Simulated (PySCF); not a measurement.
F4Sn, charge -1, doublet (typed; the unrestricted solution is spin-contaminated), geometry from GFN2-xTB (such geometries of metal compounds can be far from the true shape) (a state made from the parent by changing its charge; the spin is typed, not shown lowest) (all electrons, no relativity); HF/3-21G (PySCF).

This input is right and runs as meant.

The PySCF input:
```python
from pyscf import gto, scf

mol = gto.Mole()
mol.atom = '''
    F    -1.143497   -1.783033   -0.875394
    Sn    0.000000    0.000000    0.000000
    F    -1.368901    1.837705    0.045329
    F     0.678881   -0.499713    2.131317
    F     1.833517    0.445040   -1.301253
'''
mol.basis = '3-21g'
mol.charge = -1
mol.spin = 1
mol.verbose = 4
mol.build()

mf = scf.UHF(mol)
mf.kernel()
```

It converges to -6391.89419 Eh.

Edit:
```diff
-mf = scf.UHF(mol)
+mf = scf.RHF(mol)
 mf.kernel()
```

Problem. What does the program do after this edit?

Solution. A restricted method was typed for an open shell. The run ends without an error, but with the result of another method (restricted open-shell): -6391.88204 Eh against -6391.89419 Eh for the correct input (7.63 kcal/mol). Signs: <S^2> 0.75 in place of 0.86.

Edit:
```diff
 '''
-mol.basis = '3-21g'
+mol.basis = '6-311g**'
 mol.charge = -1
```

Problem. What does the program do after this edit?

Solution. 6-311G** has no functions for one of the elements. The program stops before any SCF cycle: `pyscf.lib.exceptions.BasisNotFoundError: Basis set not found for Sn in 6-311g**`.

Edit:
```diff
 mol.charge = -1
-mol.spin = 1
+mol.spin = 3
 mol.build()
```

Problem. Predict the outcome of the edited job.

Solution. The spin was typed as 3, another state of the same parity. The run doesn't converge: `SCF not converged.`.

Edit:
```diff
 mol.atom = '''
-    F    -1.143497   -1.783033   -0.875394
-    Sn    0.000000    0.000000    0.000000
-    F    -1.368901    1.837705    0.045329
-    F     0.678881   -0.499713    2.131317
-    F     1.833517    0.445040   -1.301253
+F    -2.16089642   -3.36944355   -1.65425404
+Sn    0.00000000    0.00000000    0.00000000
+F    -2.58684781    3.47275977    0.08565917
+F     1.28289852   -0.94432043    4.02760596
+F     3.46484571    0.84100421   -2.45901111
 '''
```

Problem. What does the program do after this edit?

Solution. Coordinates in bohr were typed where the program reads ångström. The run ends without an error, but with the wrong result: -6391.67332 Eh against -6391.89419 Eh for the correct input (138.6 kcal/mol). Signs: nuclear repulsion 256.28 Eh in place of 484.30 Eh; <S^2> 3.75 in place of 0.86.
